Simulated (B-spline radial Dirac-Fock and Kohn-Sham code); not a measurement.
Binding energies of Bk⁵⁹⁺

System: berkelium as Bk⁵⁹⁺, configuration [Kr] 4d2; nuclear rms radius 5.8153 fm (A = 247).

These are calculated numbers from a radial finite-basis atomic code; the model is ΔSCF Dirac-Fock with Breit, self-energy and vacuum polarisation, finite nucleus, configuration average. Correlation and solid-state effects are left out. Energies are counted from the vacuum level.

All terms are in eV, carry their sign (relaxation lowers the binding energy) and add up to the binding energy; ⟨r⟩ is the mean radius of the orbital in the initial state.

```
subshell  −ε (Koopmans)  relaxation    Gaunt  retardation  self-energy  vacuum polarisation  binding energy  ⟨r⟩ (bohr)
       K       135962.2      -69.90  -645.49        63.50      -424.96               115.02        135000.3       0.013
      L1        28858.0      -27.68   -82.70         6.75       -72.29                19.04         28701.2       0.052
      L2        27974.8      -33.46  -135.90        12.19        -8.37                 2.72         27812.0       0.042
      L3        22965.9      -26.82   -84.24        20.37        -6.78                -0.54         22867.9       0.053
      M1         9889.2       -6.81   -18.57         1.68       -17.49                 4.62          9852.6       0.134
      M2         9496.9       -7.90   -29.49         2.29        -2.53                 0.74          9460.0       0.125
      M3         8277.9       -6.06   -18.21         4.57        -1.96                -0.17          8256.1       0.144
      M4         7682.3       -8.20   -13.49         1.34         1.00                -0.20          7662.7       0.124
      M5         7442.5       -7.47    -9.81         1.47         0.41                -0.18          7427.0       0.129
      N1         4644.4       -0.99    -6.26         0.68        -5.75                 1.52          4633.6       0.270
      N2         4456.8       -1.14    -9.56         0.84        -0.82                 0.25          4446.4       0.265
      N3         4051.4       -0.87    -5.98         1.65        -0.66                -0.06          4045.5       0.292
    N4,5         3750.3       -0.96    -3.50         0.63         0.19                -0.06          3746.6       0.286
```

For the deepest level, K (1s), the Breit terms make up -0.431 % of the binding energy, QED -0.230 % and orbital relaxation -0.052 %.

Spin-orbit splittings: 2p 4944.1 eV, 3p 1203.9 eV, 3d 235.8 eV, 4p 400.9 eV.

Going to the tabulated ground configuration of the next ion removes an electron from N4,5 (4d), computed at 3746.6 eV. NIST lists 3797 ± 7 eV as the ionisation energy of this species (theoretical), +50.40 eV from the computed value. Where a p, d or f shell is open in either ion the computed value averages over both j values and all terms, while the table refers to the lowest levels; that difference holds spin-orbit splitting (largest in heavy or highly charged ions), term energies where several electrons share open shells, and correlation, and it can reach 10 % or more.
